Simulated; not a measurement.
Input:
A basis named .json is the Basis Set Exchange file of that set.

Input:
```yaml
crystal:
  periodic: [false, false, false]
  atoms:
    - {symbol: Sn, position_ang: [0.17068257, 0.21542416, 0.09247207]}
    - {symbol: O, position_ang: [1.50694485, -1.00880762, -0.60548252]}
    - {symbol: F, position_ang: [-1.04494135, -0.79635486, 1.33529394]}
    - {symbol: F, position_ang: [-1.24280171, 0.49627186, -1.31082095]}
basis:
  gaussian:
    orbitals: def2-TZVPPD.json
    fitting: {mean_field: def2-universal-jkfit, correlation: def2-TZVPPD-RIFIT.json}
total_charge: -1
magnetization: {spin_polarized: true, initial_magnetization: 1}
correlation: {method: mp2, electrons: outside_noble_gas}
```

Predict the final energy.

-488.13266 Eh (RI-MP2/def2-TZVPPD). The basis has 176 functions. The reference is an unrestricted doublet. Sn carries the def2 effective core potential, and 12 further orbitals are left uncorrelated: the 1s of O and F, and the 4s, 4p and 4d of Sn.
